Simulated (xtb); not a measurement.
xtb input (GFN2-xTB):

```bash
xtb mol.xyz --gfn 2 --ohess tight --chrg 0 --uhf 0
```
mol.xyz:
```
3

Si     0.00140399     0.03983908    -1.56454037
C      0.03768354    -0.01780058     0.16696195
C      0.02319609     0.02729097     1.45311781
```

Output:

```
           -------------------------------------------------
          |                Calculation Setup                |
           -------------------------------------------------

           -------------------------------------------------
          |                 G F N 2 - x T B                 |
           -------------------------------------------------

        Reference                      10.1021/acs.jctc.8b01176
      * Hamiltonian:
        H0-scaling (s, p, d)           1.850000    2.230000    2.230000
        zeta-weighting                 0.500000
      * Dispersion:
        s8                             2.700000
        a1                             0.520000
        a2                             5.000000
        s9                             5.000000
      * Repulsion:
        kExp                           1.500000    1.000000
        rExp                           1.000000
      * Coulomb:
        alpha                          2.000000
        third order                    shell-resolved
        anisotropic                    true
        a3                             3.000000
        a5                             4.000000
        cn-shift                       1.200000
        cn-exp                         4.000000
        max-rad                        5.000000

          ...................................................
          :                      SETUP                      :
          :.................................................:
          :  # basis functions                  18          :
          :  # atomic orbitals                  17          :
          :  # shells                            7          :
          :  # electrons                        12          :
          :  max. iterations                   250          :
          :  Hamiltonian                  GFN2-xTB          :
          :  restarted?                      false          :
          :  GBSA solvation                  false          :
          :  PC potential                    false          :
          :  electronic temp.          300.0000000     K    :
          :  accuracy                    1.0000000          :
          :  -> integral cutoff          0.2500000E+02      :
          :  -> integral neglect         0.1000000E-07      :
          :  -> SCF convergence          0.1000000E-05 Eh   :
          :  -> wf. convergence          0.1000000E-03 e    :
          :  Broyden damping             0.4000000          :
          :  net charge                          0          :
          :  unpaired electrons                  0          :
          ...................................................

 iter      E             dE          RMSdq      gap      omega  full diag
   1     -5.8586672 -0.585867E+01  0.239E+01    1.59       0.0  T
   2     -5.8229340  0.357332E-01  0.187E+01    0.70       1.0  T
   3     -5.1371510  0.685783E+00  0.156E+01    1.66       1.0  T
   4     -5.7386363 -0.601485E+00  0.764E+00    2.06       1.0  T
   5     -5.8797933 -0.141157E+00  0.326E+00    1.89       1.0  T
   6     -5.8806124 -0.819097E-03  0.323E+00    1.89       1.0  T
[...]
 q only:       -0.015       0.011      -1.847
   full:       -0.019       0.014      -2.378       6.046
molecular quadrupole (traceless):
                xx          xy          yy          xz          yz          zz
 q only:       -0.808      -0.000      -0.805      -0.088      -0.101       1.614
  q+dip:       -1.405      -0.000      -1.402      -0.105      -0.137       2.807
   full:        1.626       0.000       1.630      -0.179      -0.082      -3.256

           -------------------------------------------------
          |                Geometry Summary                 |
           -------------------------------------------------

      molecular mass/u    :       52.1069705
   center of mass at/Å    :        0.0167383       0.0194401      -0.4772191
  moments of inertia/u·Å² :        0.2222365E-07   0.8475044E+02   0.8475044E+02
rotational constants/cm⁻¹ :        0.7585446E+09   0.1989091E+00   0.1989091E+00

 * 1 selected distances

     #   Z          #   Z                                           value/Å
     2   6 C        3   6 C                                       1.2588830 (max)

 * 1 distinct bonds (by element types)

   Z      Z             #   av. dist./Å        max./Å        min./Å
   6 C    6 C           1     1.2588830     1.2588830     1.2588830

           -------------------------------------------------
          |               Frequency Printout                |
           -------------------------------------------------
 vibrational frequencies (cm⁻¹)
eigval :        0.00     0.00     0.00     0.00     0.00   168.71
eigval :      168.72   814.41  1914.43
 reduced masses (amu)
   1: 26.47   2: 26.60   3: 20.72   4: 12.67   5: 12.74   6: 12.84   7: 12.84   8: 19.32
   9: 12.12
 IR intensities (km·mol⁻¹)
   1:  4.58   2:  4.65   3:  0.00   4: 13.56   5: 13.66   6:  0.63   7:  0.63   8: 48.84
   9: 69.89
 Raman intensities (Ä⁴*amu⁻¹)
   1:  0.00   2:  0.00   3:  0.00   4:  0.00   5:  0.00   6:  0.00   7:  0.00   8:  0.00
   9:  0.00
 output can be read by thermo (or use thermo option).
 writing <g98.out> molden fake output.
 recommended (thermochemical) frequency scaling factor: 1.0
           -------------------------------------------------
          |             Thermodynamic Functions             |
           -------------------------------------------------

cin symmetry found (for desy threshold:  0.10E+00) used in thermo

          ...................................................
          :                      SETUP                      :
          :.................................................:
          :  # frequencies                           4      :
          :  # imaginary freq.                       0      :
          :  linear?                              true      :
          :  only rotor calc.                    false      :
          :  symmetry                              cin      :
          :  rotational number                       1      :
          :  scaling factor                  1.0000000      :
          :  rotor cutoff                   50.0000000 cm⁻¹ :
          :  imag. cutoff                  -20.0000000 cm⁻¹ :
          :.................................................:

    mode    ω/cm⁻¹     T·S(HO)/kcal·mol⁻¹    T·S(FR)/kcal·mol⁻¹   T·S(vib)
   ------------------------------------------------------------------------
       1    168.71    -0.73040 ( 99.23%)    -0.69574 (  0.77%)    -0.73013
       2    168.72    -0.73037 ( 99.23%)    -0.69573 (  0.77%)    -0.73011
   ------------------------------------------------------------------------

   temp. (K)  partition function   enthalpy   heat capacity  entropy
                                   cal/mol     cal/K/mol   cal/K/mol   J/K/mol
 298.15  VIB   3.29                  814.537      4.392      5.096
Note: The following floating-point exceptions are signalling: IEEE_DENORMAL
normal termination of xtb
         ROT  0.104E+04              592.502      1.987     15.796
         INT  0.343E+04             1407.039      6.380     20.892
         TR   0.364E+27             1481.254      4.968     37.758
         TOT                        2888.2928    11.3477    58.6496   245.3900

       T/K    H(0)-H(T)+PV         H(T)/Eh          T*S/Eh         G(T)/Eh
   ------------------------------------------------------------------------
    298.15    0.460279E-02    0.115883E-01    0.278663E-01   -0.162781E-01
   ------------------------------------------------------------------------

         :::::::::::::::::::::::::::::::::::::::::::::::::::::
         ::                  THERMODYNAMIC                  ::
         :::::::::::::::::::::::::::::::::::::::::::::::::::::
         :: total free energy          -5.808639789053 Eh   ::
         ::.................................................::
         :: total energy               -5.792361737179 Eh   ::
         :: zero point energy           0.006985490753 Eh   ::
         :: G(RRHO) w/o ZPVE           -0.023263542627 Eh   ::
         :: G(RRHO) contrib.           -0.016278051874 Eh   ::
         :::::::::::::::::::::::::::::::::::::::::::::::::::::

optimized geometry written to: xtbopt.xyz

           -------------------------------------------------
          | TOTAL ENERGY               -5.792361737179 Eh   |
          | TOTAL ENTHALPY             -5.780773458844 Eh   |
          | TOTAL FREE ENERGY          -5.808639789053 Eh   |
          | GRADIENT NORM               0.000023152911 Eh/α |
          | HOMO-LUMO GAP               1.484201739029 eV   |
           -------------------------------------------------

------------------------------------------------------------------------
------------------------------------------------------------------------
 total:
 SCF:
 ANC optimizer:
 analytical hessian:
```
